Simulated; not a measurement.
Species: Cf48+. Configuration: [Kr] 4d10 4f4. Method: Dirac Kohn-Sham, PBE, spin-unpolarised, spherical densities, point nucleus; open shells are shared between the two j in proportion to 2j + 1; computed with a radial shooting solver on a logarithmic mesh with Libxc functionals.

X-ray form factor f0, the Fourier transform of the density (f0(0) = 50):

sin(theta)/lambda (1/angstrom)  f0 (electrons)
0.05                                    49.954
0.1                                     49.816
0.15                                    49.588
0.2                                     49.271
0.25                                    48.868
0.3                                     48.382
0.4                                     47.179
0.5                                     45.698
0.6                                     43.985
0.8                                     40.061
1                                       35.817
1.25                                    30.621
1.5                                     26.030
2                                       19.454

Cost: the run behind this took 0.12 s of wall time on one thread (processor not recorded).
